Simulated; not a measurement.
## Molecular dynamics of CH2FOSi

Input:

```yaml
crystal:
  periodic: [false, false, false]
  atoms:
    - { symbol: O, position_ang: [0.212496, 0.210705, -1.369288] }
    - { symbol: C, position_ang: [-0.560446, 0.082498, -0.243572] }
    - { symbol: Si, position_ang: [0.11938, 0.272998, 1.53335] }
    - { symbol: F, position_ang: [1.728167, 0.175426, 1.144898] }
    - { symbol: H, position_ang: [-1.655744, 0.095874, -0.413458] }
    - { symbol: H, position_ang: [0.15615, -0.837501, -0.65193] }
magnetization:
  spin_polarized: true
  initial_magnetization: 1
basis:
  gaussian: { orbitals: cc-pVDZ }
hamiltonian:
  xc: cam_b3lyp
  dispersion: d4
md:
  timestep: 0.5
  n_steps: 200
  ensemble: nve
  temperature: 300.0
  initial_velocities: maxwell_boltzmann
  seed: 7350
```

Command:

```bash
$ dft run input.yaml --threads 2 --pin off --max-ram 3072MiB --backend cpu --events-out ev --progress --plain --runs-dir out
```

It starts at the highest image of a converged band. Of that band: The profile has 2 maxima (images 3, 5) with wells between them (image 4): this band takes more than one step, which may be the mechanism or a detour left from its start path. Neighbouring images differ by up to 1.5 eV, so the band resolves the path poorly. A vibrational analysis at the climbing image gives one clearly imaginary mode, 1936i cm⁻¹: a first-order saddle point.

Output, in part (step lines, the closing report, with atoms numbered from 0):

```
md step     0: t =     0.00 fs  T =   300.0 K  F+E_penalty+E_count = -13706.11208199 eV  E_kin = 0.155112 eV  conserved = -13705.95697000 eV  (57 SCF iters)
md step     1: t =     0.50 fs  T =   296.7 K  F+E_penalty+E_count = -13706.11033726 eV  E_kin = 0.153382 eV  conserved = -13705.95695514 eV  (38 SCF iters)
md step     2: t =     1.00 fs  T =   287.3 K  F+E_penalty+E_count = -13706.10543298 eV  E_kin = 0.148548 eV  conserved = -13705.95688459 eV  (40 SCF iters)
md step     3: t =     1.50 fs  T =   274.2 K  F+E_penalty+E_count = -13706.09853163 eV  E_kin = 0.141762 eV  conserved = -13705.95676966 eV  (40 SCF iters)
md step     4: t =     2.00 fs  T =   260.8 K  F+E_penalty+E_count = -13706.09147853 eV  E_kin = 0.134844 eV  conserved = -13705.95663465 eV  (44 SCF iters)
md step     5: t =     2.50 fs  T =   251.2 K  F+E_penalty+E_count = -13706.08641700 eV  E_kin = 0.129906 eV  conserved = -13705.95651125 eV  (39 SCF iters)
md step     6: t =     3.00 fs  T =   249.2 K  F+E_penalty+E_count = -13706.08529681 eV  E_kin = 0.128869 eV  conserved = -13705.95642830 eV  (39 SCF iters)
md step     7: t =     3.50 fs  T =   257.3 K  F+E_penalty+E_count = -13706.08943436 eV  E_kin = 0.133034 eV  conserved = -13705.95640086 eV  (38 SCF iters)
[... lines left out ...]
Total energy: -13707.53690299 eV, -503.7426898826 hartree
Atom 0 at     0.050872     0.288292    -1.503334 Å, force     0.940642    -0.092462    -1.615073 eV/Å
Atom 1 at    -0.631606     0.023390    -0.607319 Å, force    -1.502456     0.954509     1.973049 eV/Å
Atom 2 at     0.187197     0.358928     1.533232 Å, force     0.234224    -1.314137    -1.056663 eV/Å
Atom 3 at     1.833422     0.051515     1.387541 Å, force    -0.453748     0.527063     0.017585 eV/Å
Atom 4 at    -1.776529    -0.178244    -0.637197 Å, force     1.021259    -0.165661     0.097495 eV/Å
Atom 5 at    -0.183183    -1.149302     1.463729 Å, force    -0.239920     0.090688     0.583608 eV/Å
Dipole moment:    -0.653957     0.023816    -0.139947 e Å
```

The steps, from the saved trajectory:

```json
{"time (fs)": "0.0", "T (K)": "300", "potential energy less start (eV)": "0.000", "conserved less start (meV/atom)": "0.00"}
{"time (fs)": "3.0", "T (K)": "249", "potential energy less start (eV)": "0.027", "conserved less start (meV/atom)": "0.09"}
{"time (fs)": "6.0", "T (K)": "448", "potential energy less start (eV)": "-0.076", "conserved less start (meV/atom)": "0.09"}
{"time (fs)": "9.0", "T (K)": "1136", "potential energy less start (eV)": "-0.432", "conserved less start (meV/atom)": "0.10"}
{"time (fs)": "12.0", "T (K)": "2403", "potential energy less start (eV)": "-1.088", "conserved less start (meV/atom)": "-0.19"}
{"time (fs)": "15.0", "T (K)": "2819", "potential energy less start (eV)": "-1.305", "conserved less start (meV/atom)": "-0.33"}
{"time (fs)": "18.0", "T (K)": "1859", "potential energy less start (eV)": "-0.806", "conserved less start (meV/atom)": "0.05"}
{"time (fs)": "21.0", "T (K)": "1108", "potential energy less start (eV)": "-0.417", "conserved less start (meV/atom)": "0.08"}
{"time (fs)": "24.0", "T (K)": "928", "potential energy less start (eV)": "-0.324", "conserved less start (meV/atom)": "0.09"}
{"time (fs)": "27.0", "T (K)": "1464", "potential energy less start (eV)": "-0.602", "conserved less start (meV/atom)": "0.04"}
{"time (fs)": "30.0", "T (K)": "2341", "potential energy less start (eV)": "-1.056", "conserved less start (meV/atom)": "-0.05"}
{"time (fs)": "33.0", "T (K)": "3032", "potential energy less start (eV)": "-1.413", "conserved less start (meV/atom)": "-0.08"}
{"time (fs)": "36.0", "T (K)": "3573", "potential energy less start (eV)": "-1.694", "conserved less start (meV/atom)": "-0.21"}
{"time (fs)": "39.0", "T (K)": "3532", "potential energy less start (eV)": "-1.672", "conserved less start (meV/atom)": "-0.23"}
{"time (fs)": "42.0", "T (K)": "2722", "potential energy less start (eV)": "-1.254", "conserved less start (meV/atom)": "-0.21"}
{"time (fs)": "45.0", "T (K)": "1443", "potential energy less start (eV)": "-0.590", "conserved less start (meV/atom)": "0.19"}
{"time (fs)": "48.0", "T (K)": "1528", "potential energy less start (eV)": "-0.635", "conserved less start (meV/atom)": "0.00"}
{"time (fs)": "51.0", "T (K)": "2281", "potential energy less start (eV)": "-1.025", "conserved less start (meV/atom)": "-0.14"}
{"time (fs)": "54.0", "T (K)": "2777", "potential energy less start (eV)": "-1.282", "conserved less start (meV/atom)": "-0.14"}
{"time (fs)": "57.0", "T (K)": "2982", "potential energy less start (eV)": "-1.388", "conserved less start (meV/atom)": "-0.15"}
{"time (fs)": "60.0", "T (K)": "2681", "potential energy less start (eV)": "-1.232", "conserved less start (meV/atom)": "-0.11"}
{"time (fs)": "63.0", "T (K)": "2015", "potential energy less start (eV)": "-0.887", "conserved less start (meV/atom)": "0.01"}
{"time (fs)": "66.0", "T (K)": "1648", "potential energy less start (eV)": "-0.697", "conserved less start (meV/atom)": "0.08"}
{"time (fs)": "69.0", "T (K)": "1992", "potential energy less start (eV)": "-0.875", "conserved less start (meV/atom)": "-0.04"}
{"time (fs)": "72.0", "T (K)": "2493", "potential energy less start (eV)": "-1.135", "conserved less start (meV/atom)": "-0.18"}
{"time (fs)": "75.0", "T (K)": "2686", "potential energy less start (eV)": "-1.234", "conserved less start (meV/atom)": "-0.07"}
{"time (fs)": "78.0", "T (K)": "3132", "potential energy less start (eV)": "-1.465", "conserved less start (meV/atom)": "-0.19"}
{"time (fs)": "81.0", "T (K)": "3287", "potential energy less start (eV)": "-1.545", "conserved less start (meV/atom)": "-0.18"}
{"time (fs)": "84.0", "T (K)": "3000", "potential energy less start (eV)": "-1.397", "conserved less start (meV/atom)": "-0.07"}
{"time (fs)": "87.0", "T (K)": "2731", "potential energy less start (eV)": "-1.257", "conserved less start (meV/atom)": "-0.01"}
{"time (fs)": "90.0", "T (K)": "2741", "potential energy less start (eV)": "-1.262", "conserved less start (meV/atom)": "0.00"}
{"time (fs)": "93.0", "T (K)": "3124", "potential energy less start (eV)": "-1.460", "conserved less start (meV/atom)": "-0.05"}
{"time (fs)": "96.0", "T (K)": "3533", "potential energy less start (eV)": "-1.673", "conserved less start (meV/atom)": "-0.16"}
{"time (fs)": "99.0", "T (K)": "3283", "potential energy less start (eV)": "-1.543", "conserved less start (meV/atom)": "-0.09"}
```

All steps were run. The conserved energy stayed within 0.39 meV per atom of its start (net change -0.032 meV per atom), so the integration is sound. The system heated up, since it started high on the potential surface and ran downhill. A run of 0.1 ps of so small a system gives no equilibrium averages.

The step under study would form C2–H6 and break Si3–H6. These pairs go: C2–H6 1.24 → 2.42 Å, Si3–H6 2.45 → 1.55 Å. In the last frame they stand as before the step (other bonds may differ from the relaxed reactants and products). It ends as one piece, CH2FOSi. Pairs count as bonded within 1.25 times the sum of covalent radii (0.12 Å more for H–H).

Last frame:

```xyz
6
Properties=species:S:1:pos:R:3
O 0.051 0.288 -1.503
C -0.632 0.023 -0.607
Si 0.187 0.359 1.533
F 1.833 0.051 1.387
H -1.776 -0.178 -0.637
H -0.183 -1.149 1.464
```

Time of the run: 6.3 min on 2 threads of Arm Neoverse V2, with other jobs on the host, peak memory 0.19 GiB.
